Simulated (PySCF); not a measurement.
## Computed spin Hamiltonian

Compound: C₂H₇F₃NSi₂ (doublet state).
Geometry (GFN2-xTB, Å), atoms numbered from 1 in this order:
```xyz
15
C2H7F3NSi2 angstrom
C     -0.833    1.683    0.119
Si    -0.620   -0.107    0.713
N      0.886   -0.788    0.226
Si     2.454   -0.022    0.234
C     -1.913   -1.195   -0.291
F     -3.193   -0.911    0.020
F     -1.810   -1.023   -1.629
F     -1.756   -2.518   -0.079
H     -1.841    2.046    0.298
H     -0.140    2.345    0.627
H     -0.635    1.744   -0.950
H      0.875   -1.764   -0.028
H      3.430   -1.102    0.139
H      2.552    0.892   -0.907
H      2.540    0.728    1.486
```

The hyperfine couplings belong to this conformer and change with its torsions.

As a line formula: `[Si](C)(C(F)(F)F)N[SiH3]` [radical].

The calculation used UKS B3LYP, pcH-1 on C F H N Si, non-relativistic, mean-field spin-orbit, GIAO in PySCF 2.14.0. One conformer (not necessarily the lowest) at the GFN2-xTB geometry, without solvent, vibrations or thermal averaging. Couplings are sensitive to structure, and on GFN2-xTB geometries they can be far from those on DFT ones, by a factor of two or more for some ions and for spin on atoms past the first row. Stability of the SCF solution: not tested.

```
g1, g2, g3        : 2.00180, 2.00219, 2.00337
g_iso             : 2.00245
Form of g         : rhombic: the two nearest values differ by 25 % of g3 − g1
⟨S²⟩              : 0.7517 (exact 0.7500)
α and β electrons : 41, 40
Total energy      : -1013.75479 Eh
```

Hyperfine couplings atom by atom, in MHz; T1 to T3 are the principal values of the dipolar part:

```
atom  isotope   a_iso  of which spin–orbit      T1     T2    T3  Mulliken spin population
  C1      13C    66.3                  0.0    -7.7   -7.2  14.9                      0.05
 Si2     29Si  -623.3                  0.9  -138.9   69.0  69.9                      0.78
  N3      14N    17.3                  0.0    -7.1   -6.7  13.8                      0.11
 Si4     29Si     4.9                  0.0    -1.0    0.2   0.8                      0.00
  C5      13C    80.9                  0.0    -6.0   -5.5  11.5                      0.03
  F6      19F    -7.0                 -0.1    -6.8   -3.4  10.3                      0.00
  F7      19F    78.8                  0.2   -41.5  -40.2  81.7                      0.01
  F8      19F    -9.3                 -0.1    -5.6   -2.3   7.9                      0.00
  H9       1H    -5.3                  0.0    -5.4   -2.1   7.5                      0.00
 H10       1H    -2.7                  0.0    -5.4   -2.8   8.2                     -0.01
 H11       1H    44.3                  0.0    -5.0    0.0   5.0                      0.02
 H12       1H    -8.3                  0.0    -8.6   -2.8  11.4                      0.00
 H13       1H    -1.0                  0.0    -1.4   -1.1   2.4                      0.00
 H14       1H     8.8                  0.0    -1.2   -1.0   2.2                      0.00
 H15       1H     3.6                  0.0    -1.9   -1.4   3.3                      0.01
```

The largest Mulliken spin populations are on Si2 (+0.78) and N3 (+0.11). Si2 is the only atom above +0.15. The angles at Si2 add up to 321.5°, so it is pyramidal.

Axes: g3 points within 4° of the N3–Si4 bond.

Under fast tumbling the dipolar parts average out, and these isotropic splittings remain: 3 × 19F (F6/F7/F8, I = 1/2, 4 lines) with 0.74 mT, 1 × 14N (N3, I = 1, 3 lines) with 0.62 mT, 3 × 1H (H9/H10/H11, I = 1/2, 4 lines) with 0.43 mT, 1 × 1H (H12, I = 1/2, 2 lines) with 0.30 mT and 3 × 1H (H13/H14/H15, I = 1/2, 4 lines) with 0.14 mT.

Class means assume fast exchange of nuclei equivalent by connectivity; if that motion is slow, each nucleus keeps its own coupling. The three 19F nuclei of mean +20.9 MHz run from -9.3 to 78.8 MHz in the frozen geometry. The three 1H nuclei of mean +12.1 MHz run from -5.3 to 44.3 MHz in the frozen geometry.

The 13C coupling of C5 (80.9 MHz) shows only in satellite lines or after enrichment, since that isotope makes up about 1.07 % of natural carbon.

The 29Si coupling of Si2 (-623.3 MHz) shows only in satellite lines or after enrichment, since that isotope makes up about 4.7 % of natural silicon.

Timing: the PySCF run behind this (15 atoms in its input) took 2.6 min of wall time on one thread of Arm Neoverse N1, with a peak memory of 0.99 GiB. The host was shared, so the time is rough.
